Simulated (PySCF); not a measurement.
These 2 structures share the formula C3H10O2Si. Method used: PBE0-D3(BJ)/def2-SVP geometry optimisation, gas phase in PySCF. One conformer each; no zero-point energy, no entropy. No frequencies were run at this level. Point groups hold within 0.08 Å.

Task: Order them by energy at this level, lowest first, and give relative energies in kcal/mol.
A. `[CH3:1][O:2][SiH:3]([CH3:4])[O:5][CH3:6]` with C1–O2–Si3–C4 -179°, O2–Si3–O5–C6 64°
B. `[CH3:1][CH:2]([CH3:3])[O:4][SiH2:5][OH:6]` with C1–C2–O4–Si5 -152°, C2–O4–Si5–O6 142°, O4–Si5–O6–H -53°

Result: B (0.0), A (5.0).

As drawn, the lower has an O–H bond, which the higher lacks; the higher has an Si–C bond, which the lower lacks.

| SMILES | E (Eh) | E rel (kcal/mol) | dipole (D) | point group | A, B, C (MHz) |
| --- | --- | --- | --- | --- | --- |
| CC(C)O[SiH2]O | -559.64224 | 0.0 | 2.12 | C1 | 5943, 1476, 1254 |
| CO[SiH](C)OC | -559.63420 | 5.0 | 0.89 | C1 | 3238, 2384, 1639 |

Task: How do the relative energies change in single points at PBE0/def2-SVPD (no added dispersion term) on the same geometries?

Result: 
```tsv
SMILES	PBE0-D3(BJ)/def2-SVP (kcal/mol)	PBE0/def2-SVPD (kcal/mol)	shift
CC(C)O[SiH2]O	0.0	0.0	0.0
CO[SiH](C)OC	5.0	6.9	+1.9
```

Each column counts from its own lowest isomer. The order is unchanged; the largest shift is 1.9 kcal/mol.

Wall times with 16 atoms in the input: PBE0-D3(BJ)/def2-SVP geometry optimisation (2 runs), 67 s to 3.2 min each; TDDFT PBE0/def2-SVPD (2 runs), 48 s to 6.2 min each. They ran on one thread of Arm Neoverse N1 (where recorded). The times give a sense of scale, and aren't a controlled comparison. Some hosts were shared with other jobs, which can slow a run.
